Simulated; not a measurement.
Nudged elastic band run: CH₄F₃GeO

The input (input.yaml):

```yaml
crystal:
  periodic: [false, false, false]
  atoms:
    - { symbol: Ge, position_ang: [0.019025, -0.058967, -0.26049] }
    - { symbol: H, position_ang: [0.137973, -7.5e-05, 1.300102] }
    - { symbol: H, position_ang: [1.414376, -0.005047, -0.922247] }
    - { symbol: H, position_ang: [-0.883994, 1.112361, -0.750259] }
    - { symbol: O, position_ang: [-0.649513, -1.648183, -0.793044] }
    - { symbol: H, position_ang: [-1.567483, -1.757824, -0.482437] }
    - { symbol: C, position_ang: [0.063308, 0.066738, 3.808756] }
    - { symbol: F, position_ang: [-0.696118, -0.971479, 4.144547] }
    - { symbol: F, position_ang: [1.281766, -0.040851, 4.327109] }
    - { symbol: F, position_ang: [-0.509741, 1.213728, 4.161163] }
magnetization:
  spin_polarized: true
  initial_magnetization: 1
basis:
  gaussian: { orbitals: def2-SVP }
hamiltonian:
  xc: pbe
neb:
  order_check: false
  images: 5
  f_tol: 0.05
  max_iterations: 60
  spring: { min: 2.0, max: 10.0 }
  final_atoms:
    - { symbol: Ge, position_ang: [0.00310902, -0.07442078, -0.46687454] }
    - { symbol: H, position_ang: [0.18899408, 0.11847052, 2.60727514] }
    - { symbol: H, position_ang: [1.40091368, -0.0700178, -1.16520017] }
    - { symbol: H, position_ang: [-0.92755449, 1.0598404, -1.04431349] }
    - { symbol: O, position_ang: [-0.66932113, -1.69140192, -0.92757477] }
    - { symbol: H, position_ang: [-1.62664021, -1.73393257, -0.7424034] }
    - { symbol: C, position_ang: [0.09169189, 0.0859121, 3.71969538] }
    - { symbol: F, position_ang: [-0.63925422, -0.98123456, 4.09122101] }
    - { symbol: F, position_ang: [1.30456821, -0.00212784, 4.29341785] }
    - { symbol: F, position_ang: [-0.51690783, 1.19931345, 4.167957] }
  initial_path:
    images:
      - { positions_ang: [[0.019025, -0.058967, -0.26049], [0.137973, -7.5e-05, 1.300102], [1.414376, -0.005047, -0.922247], [-0.883994, 1.112361, -0.750259], [-0.649513, -1.648183, -0.793044], [-1.567483, -1.757824, -0.482437], [0.063308, 0.066738, 3.808756], [-0.696118, -0.971479, 4.144547], [1.281766, -0.040851, 4.327109], [-0.509741, 1.213728, 4.161163]] }
      - { positions_ang: [[0.01543424, -0.03931055, -0.17338882], [0.09231065, -0.0007143, 1.46700059], [1.4335269, -0.00876154, -0.78466476], [-0.82436512, 1.16612865, -0.67245903], [-0.71286411, -1.57678385, -0.72656398], [-1.47918555, -1.80364812, -0.26281727], [0.04063654, 0.04330672, 3.60943247], [-0.69606042, -0.9980553, 3.97997712], [1.26952062, -0.05310349, 4.10465686], [-0.52935475, 1.18134278, 3.99202683]] }
      - { positions_ang: [[0.01184349, -0.01965411, -0.08628764], [0.0466483, -0.0013536, 1.63389917], [1.4526778, -0.01247608, -0.64708252], [-0.76473625, 1.2198963, -0.59465906], [-0.77621522, -1.5053847, -0.66008396], [-1.39088809, -1.84947224, -0.04319754], [0.01796509, 0.01987544, 3.41010894], [-0.69600284, -1.0246316, 3.81540725], [1.25727524, -0.06535598, 3.88220471], [-0.54896851, 1.14895757, 3.82289066]] }
      - { positions_ang: [[0.00825273, 2.34e-06, 0.00081354], [0.00098595, -0.00199291, 1.80079776], [1.4718287, -0.01619062, -0.50950028], [-0.70510737, 1.27366394, -0.5168591], [-0.83956633, -1.43398554, -0.59360394], [-1.30259064, -1.89529635, 0.17642219], [-0.00470637, -0.00355585, 3.2107854], [-0.69594526, -1.0512079, 3.65083737], [1.24502985, -0.07760847, 3.65975257], [-0.56858226, 1.11657235, 3.65375449]] }
      - { positions_ang: [[0.00653816, -0.02480537, -0.15508249], [0.06365532, 0.03816157, 2.06962355], [1.44819036, -0.03413301, -0.72806691], [-0.77925641, 1.20238943, -0.69267723], [-0.78281793, -1.519791, -0.70492755], [-1.41060717, -1.84150843, -0.12985301], [0.02742639, 0.0262668, 3.38042206], [-0.67704825, -1.02788345, 3.79763192], [1.26487597, -0.05244826, 3.87097433], [-0.55135745, 1.14415272, 3.82515533]] }
      - { positions_ang: [[0.00482359, -0.04961307, -0.31097851], [0.1263247, 0.07831605, 2.33844935], [1.42455202, -0.05207541, -0.94663354], [-0.85340545, 1.13111492, -0.86849536], [-0.72606953, -1.60559646, -0.81625116], [-1.51862369, -1.7877205, -0.43612821], [0.05955914, 0.05608945, 3.55005872], [-0.65815123, -1.00455901, 3.94442646], [1.28472209, -0.02728805, 4.08219609], [-0.53413264, 1.17173308, 3.99655616]] }
      - { positions_ang: [[0.00310902, -0.07442078, -0.46687454], [0.18899408, 0.11847052, 2.60727514], [1.40091368, -0.0700178, -1.16520017], [-0.92755449, 1.0598404, -1.04431349], [-0.66932113, -1.69140192, -0.92757477], [-1.62664021, -1.73393257, -0.7424034], [0.09169189, 0.0859121, 3.71969538], [-0.63925422, -0.98123456, 4.09122101], [1.30456821, -0.00212784, 4.29341785], [-0.51690783, 1.19931345, 4.167957]] }
```

Run as:

```bash
$ dft run input.yaml --threads 4 --pin off --max-ram 5120MiB --backend cpu --events-out ev --progress --plain --runs-dir out
```

Output, in part (warnings, iteration lines, the closing report on the highest movable image, with atoms numbered from 0):

```
NEB end point (image 0): max|allowed force component| = 2.121e-2 eV/Å (the criterion of neb.relax_end_points is 1.000e-2)
NEB end point (image 6): max|allowed force component| = 2.452e-2 eV/Å (the criterion of neb.relax_end_points is 1.000e-2)
NEB iter   1: max|band force component| = 4.359e0 eV/Å  barrier→ = 0.1055 eV  barrier← = 1.1326 eV  Δτ_max = 0.2000 Å  (222 SCF iters)
NEB iter   2: max|band force component| = 1.810e0 eV/Å  barrier→ = 0.0107 eV  barrier← = 1.0378 eV  Δτ_max = 0.1988 Å  (171 SCF iters)
NEB iter   3: max|band force component| = 1.352e0 eV/Å  barrier→ = 0.0033 eV  barrier← = 1.0303 eV  Δτ_max = 0.2000 Å  (176 SCF iters)
NEB iter   4: max|band force component| = 1.889e0 eV/Å  barrier→ = 0.1626 eV  barrier← = 1.1897 eV  Δτ_max = 0.1000 Å  (171 SCF iters)
NEB iter   5: max|band force component| = 1.788e0 eV/Å  barrier→ = 0.0021 eV  barrier← = 1.0291 eV  Δτ_max = 0.1304 Å  (164 SCF iters)
NEB iter   6: max|band force component| = 1.000e0 eV/Å  barrier→ = 0.0101 eV  barrier← = 1.0372 eV  Δτ_max = 0.1989 Å  (163 SCF iters)
NEB iter   7: max|band force component| = 4.066e0 eV/Å  barrier→ = 0.0244 eV  barrier← = 1.0514 eV  Δτ_max = 0.1224 Å  (171 SCF iters)
NEB iter   8: max|band force component| = 1.646e0 eV/Å  barrier→ = 0.0100 eV  barrier← = 1.0371 eV  Δτ_max = 0.2000 Å  (163 SCF iters)
NEB iter   9: max|band force component| = 1.592e0 eV/Å  barrier→ = 0.0008 eV  barrier← = 1.0279 eV  Δτ_max = 0.1702 Å  (169 SCF iters)
NEB iter  10: max|band force component| = 7.587e-1 eV/Å  barrier→ = 0.0045 eV  barrier← = 1.0315 eV  Δτ_max = 0.1998 Å  (164 SCF iters)
NEB iter  11: max|band force component| = 3.166e0 eV/Å  barrier→ = 0.0046 eV  barrier← = 1.0317 eV  Δτ_max = 0.0695 Å  (168 SCF iters)
NEB iter  12: max|band force component| = 1.956e0 eV/Å  barrier→ = 0.0032 eV  barrier← = 1.0303 eV  Δτ_max = 0.1995 Å  (150 SCF iters)
NEB iter  13: max|band force component| = 4.601e-1 eV/Å  barrier→ = 0.0015 eV  barrier← = 1.0286 eV  CI = image 2  Δτ_max = 0.1997 Å  (159 SCF iters)
NEB iter  14: max|band force component| = 6.057e0 eV/Å  barrier→ = 0.1609 eV  barrier← = 1.1880 eV  CI = image 4  Δτ_max = 0.1000 Å  (164 SCF iters)
NEB iter  15: max|band force component| = 4.236e0 eV/Å  barrier→ = 0.1355 eV  barrier← = 1.1625 eV  CI = image 4  Δτ_max = 0.2000 Å  (160 SCF iters)
NEB iter  16: max|band force component| = 4.761e0 eV/Å  barrier→ = 0.0741 eV  barrier← = 1.1011 eV  CI = image 3  Δτ_max = 0.1995 Å  (166 SCF iters)
NEB iter  17: max|band force component| = 2.100e0 eV/Å  barrier→ = 0.0013 eV  barrier← = 1.0283 eV  CI = image 2  Δτ_max = 0.1709 Å  (171 SCF iters)
NEB iter  18: max|band force component| = 4.839e-1 eV/Å  barrier→ = 0.0013 eV  barrier← = 1.0284 eV  CI = image 2  Δτ_max = 0.0341 Å  (162 SCF iters)
NEB iter  19: max|band force component| = 1.024e-1 eV/Å  barrier→ = 0.0013 eV  barrier← = 1.0284 eV  CI = image 2  Δτ_max = 0.0593 Å  (151 SCF iters)
NEB iter  20: max|band force component| = 1.848e-1 eV/Å  barrier→ = 0.0013 eV  barrier← = 1.0284 eV  CI = image 2  Δτ_max = 0.0297 Å  (142 SCF iters)
NEB iter  21: max|band force component| = 8.426e-2 eV/Å  barrier→ = 0.0013 eV  barrier← = 1.0283 eV  CI = image 2  Δτ_max = 0.0115 Å  (150 SCF iters)
NEB iter  22: max|band force component| = 5.382e-2 eV/Å  barrier→ = 0.0013 eV  barrier← = 1.0283 eV  CI = image 2  Δτ_max = 0.0173 Å  (143 SCF iters)
NEB iter  23: max|band force component| = 2.070e-2 eV/Å  barrier→ = 0.0013 eV  barrier← = 1.0283 eV  CI = image 2  Δτ_max = 0.0000 Å  (325 SCF iters)
Total energy: -67780.62049789 eV, -2490.8918599428 hartree
Atom 0 at     0.006077    -0.058912    -0.138917 Å, force     0.001073    -0.000974     0.001048 eV/Å
Atom 1 at     0.068165    -0.035943     1.437117 Å, force    -0.000311    -0.000786    -0.003476 eV/Å
Atom 2 at     1.425817     0.021775    -0.745325 Å, force    -0.001176     0.000365     0.000750 eV/Å
Atom 3 at    -0.888909     1.115887    -0.637503 Å, force     0.000478    -0.001502     0.001235 eV/Å
Atom 4 at    -0.625560    -1.640952    -0.734904 Å, force    -0.000401     0.004694     0.001814 eV/Å
Atom 5 at    -1.555337    -1.763828    -0.468514 Å, force     0.000271    -0.002426    -0.001182 eV/Å
Atom 6 at     0.056269     0.055769     3.648830 Å, force    -0.001141    -0.000910    -0.000668 eV/Å
Atom 7 at    -0.703599    -0.951572     4.071445 Å, force    -0.000374    -0.000629     0.000203 eV/Å
Atom 8 at     1.299258    -0.059297     4.107021 Å, force     0.001648    -0.000705     0.000466 eV/Å
Atom 9 at    -0.472583     1.227474     3.993951 Å, force    -0.000066     0.002872    -0.000190 eV/Å
Dipole moment:    -0.205658     0.142051     0.069324 e Å
```

The run converged. The top lies less than 8 meV above the higher end, about what the thresholds resolve: that end is a shoulder or a very shallow well. Another band between the same ends (5 images) ends at a top of the same energy, where a vibrational analysis finds no clearly imaginary modes.

Final band (atoms are numbered from 1 in the order of the input):

```json
{"image": "0", "path coordinate (Å)": "0.00", "energy (kcal/mol)": "0.0", "Ge1–H2 (Å)": "1.57", "H2–C7 (Å)": "2.51"}
{"image": "1", "path coordinate (Å)": "0.27", "energy (kcal/mol)": "0.0", "Ge1–H2 (Å)": "1.57", "H2–C7 (Å)": "2.34"}
{"image": "2", "path coordinate (Å)": "0.45", "energy (kcal/mol)": "0.0", "Ge1–H2 (Å)": "1.58", "H2–C7 (Å)": "2.21"}
{"image": "3", "path coordinate (Å)": "0.60", "energy (kcal/mol)": "0.0", "Ge1–H2 (Å)": "1.59", "H2–C7 (Å)": "2.10"}
{"image": "4", "path coordinate (Å)": "1.01", "energy (kcal/mol)": "-1.4", "Ge1–H2 (Å)": "1.79", "H2–C7 (Å)": "1.65"}
{"image": "5", "path coordinate (Å)": "1.77", "energy (kcal/mol)": "-23.0", "Ge1–H2 (Å)": "2.61", "H2–C7 (Å)": "1.12"}
{"image": "6", "path coordinate (Å)": "2.53", "energy (kcal/mol)": "-23.7", "Ge1–H2 (Å)": "3.09", "H2–C7 (Å)": "1.12"}
```

Run time: 6.2 min on 4 threads of Arm Neoverse N1 (shared host), peak memory 0.21 GiB.
